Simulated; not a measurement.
`C[SiH2]C#N` + `BN[SiH3]` → `BN([SiH3])[SiH2]C` + `C#N` at 500 K and 1 bar (ligand exchange at the Si–C bond).

Computed with an electronic-structure code on PBE0-D4/def2-TZVP structures; ΔE is electronic, products minus reactants. CCSD(T)/CBS adds triple-zeta CCSD(T) − MP2 to the extrapolated MP2 energy (def2 sets, frozen cores). This one scheme is used for every species. Each species was taken in one conformer, which may not be the lowest.

```
            species  CCSD(T)/CBS energy (Eh)  H − E (kJ/mol)  S (J/(mol·K))
       `C[SiH2]C#N`               -422.89500           202.4          366.6
         `BN[SiH3]`               -372.22946           202.1          342.4
`BN([SiH3])[SiH2]C`               -701.80462           342.7          468.7
              `C#N`                -93.32098            60.1          220.8
```

H − E and S are ideal-gas, rigid-rotor, harmonic terms from PBE0-D4/def2-TZVP, for one conformer and one mirror image of each species. 1 Eh = 2625.50 kJ/mol, R = 8.31446 J/(mol·K).

**Question.** By hand: ΔE, ΔH, ΔS and ΔG.

**Answer.** ΔE = (-701.80462) + (-93.32098) − (-422.89500) − (-372.22946) = -0.00114 Eh = -3.0 kJ/mol. Δ(H − E) = 342.7 + 60.1 − 202.4 − 202.1 = -1.7, so ΔH = -4.7 kJ/mol. ΔS = 468.7 + 220.8 − 366.6 − 342.4 = -19.5 J/(mol·K). ΔG = -4.7 − 500 × (-19.5)/1000 = 5.0 kJ/mol.

**Question.** By hand: the equilibrium constant, and the temperature at which ΔG would vanish if ΔH and ΔS stayed fixed.

**Answer.** log₁₀ K = −ΔG/(RT ln 10) = -0.5. ΔG = 0 at ΔH/ΔS = 241 K, though so small a ΔH makes that figure unsure.

TΔS isn't small against ΔH here. The sign of ΔG lies within the doubt. A doubt of 5 kJ/mol in ΔE shifts log₁₀ K by 0.5 here. Other conformers and mirror images would add mixing entropy, several J/(mol·K) or more a flexible species. Modes under 60 cm⁻¹, often nearly free rotors, make the harmonic entropy too high. These are equilibria of isolated gas molecules and say nothing of rates. Largest T1 diagnostic: 0.014 (customary marks: 0.02 for closed shells, 0.045 for open ones).

Wall-clock times of runs on species here (3 to 15 atoms): PBE0-D4/def2-TZVP relaxation (4 runs), 1.3 to 17 s each on 2 to 4 threads, plus one NVIDIA H100 GPU for one of the runs; PBE0-D4/def2-TZVP vibrational analysis (4 runs), 3.6 to 90 s each on 2 to 4 threads, plus one NVIDIA H100 GPU for one of the runs. They ran on AMD EPYC 7R13 or Arm Neoverse V2 (where recorded). Some hosts and some GPUs were shared, so the times are rough. The program was a development build.
